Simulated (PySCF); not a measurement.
Species: C₆H₄FPS₂.
Numbering: `[F:1][C:2]1=[CH:3][P@:4]1(=[S:5])[c:6]1[cH:7][cH:8][cH:9][s:10]1`

NICS = −σ at a ghost point: NICS(0) at the centroid of the ring atoms, NICS(1) 1 Å to either side along the normal of their mean plane, zz for the tensor component along that normal. Level: GIAO PBE0/pcSseg-1 (PySCF, non-relativistic, gas phase) on the GFN2-xTB geometry, one conformer.

Ring bond lengths (Å), with Mayer bond orders in brackets: C2–C3 1.336 (1.58), C3–P4 1.829 (0.85), P4–C2 1.816 (0.91); C6–C7 1.369 (1.54), C7–C8 1.407 (1.29), C8–C9 1.361 (1.56), C9–S10 1.714 (1.20), S10–C6 1.735 (1.12).

Problem. Give the NICS values of each ring in ppm.

Solution. 
| ring | type | NICS(0) | NICS(1), two faces | NICS(1)zz, two faces | rms pucker (Å) | centre to ring atoms, mean (Å) |
| --- | --- | --- | --- | --- | --- | --- |
| C2–C3–P4 | 3-membered ring with P; formal bonds 1 double, 2 single | -19.6 | -5.9 / -5.5 | -12.2 / -6.8 | 0.00 | 0.96 |
| C6–C7–C8–C9–S10 | 5-membered ring with S; formal bonds all aromatic | -11.7 | -11.2 / -11.2 | -25.8 / -25.7 | 0.00 | 1.29 |

Problem. What can be read from them?

Solution. 
- C2–C3–P4: mean NICS(1)zz -9.5 ppm, shielded. P4 has four or more neighbours, and the NICS criterion for π rings isn't applied. The two faces differ by 5.4 ppm, so no symmetry operation interchanges them. NICS(0) lies 14 ppm below the mean NICS(1).
- C6–C7–C8–C9–S10: mean NICS(1)zz -25.7 ppm, shielded. The ring is flat and has no four-coordinate atom; by the NICS criterion it is aromatic.

Problem. What does the geometric index give? HOMA takes Krygowski's 1993 parameters.

Solution. 
- C6–C7–C8–C9–S10: HOMA 0.84; the largest term is that of S10–C6, α(R − Ropt)² = 0.32. The geometric and the magnetic index point the same way.

Problem. What is the mean of the two in-plane components of NICS at the first NICS(1) probe listed for ring C6–C7–C8–C9–S10, 1 Å off the ring?

Solution. The isotropic value is a third of the trace: (3 × -11.2 − (-25.8))/2 = -3.9 ppm.

Problem. Give the inner angles of the rings and the Hirshfeld charges of the ring atoms.

Solution. 
- C2–C3–P4: C2 69.0° (+0.035 e), C3 68.0° (-0.104 e), P4 43.0° (+0.287 e); sum 180.0° against 180° for a flat convex ring.
- C6–C7–C8–C9–S10: C6 112.0° (-0.097 e), C7 112.3° (-0.051 e), C8 112.6° (-0.063 e), C9 112.8° (-0.065 e), S10 90.4° (+0.124 e); sum 540.0° against 540° for a flat convex ring.

The values belong to the conformer `[F:1][C:2]1=[CH:3][P@:4]1(=[S:5])[c:6]1[cH:7][cH:8][cH:9][s:10]1`: C3–P4–C6–C7 159°.

Cost: the PBE0/pcSseg-1 NMR shielding run behind this (14 atoms in its input) took 1.9 min of wall time on one thread (processor not recorded).
